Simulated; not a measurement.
Task: Calculated with a radial shooting solver on a logarithmic mesh with Libxc functionals: non-relativistic Kohn-Sham, LDA (Slater exchange, VWN5 correlation), spin-polarised, spherical densities, point nucleus. Response by self-consistent Sternheimer equations with the Hartree and adiabatic LDA kernel. Estimate the static dipole polarisabilities of P3+ ([Ne] 3s2) and Ca8+ ([Ne] 3s2) and the C6 coefficients of the three pairs.

Result: alpha = 6.485 and 1.127 bohr^3; C6 = 16.05 (P3+-P3+), 3.773 (P3+-Ca8+), 0.9927 (Ca8+-Ca8+) hartree bohr^6.

Time and hardware: of two timed runs behind this, the shorter took 0.36 s of wall time and the longer 0.37 s, on one thread (processor not recorded).
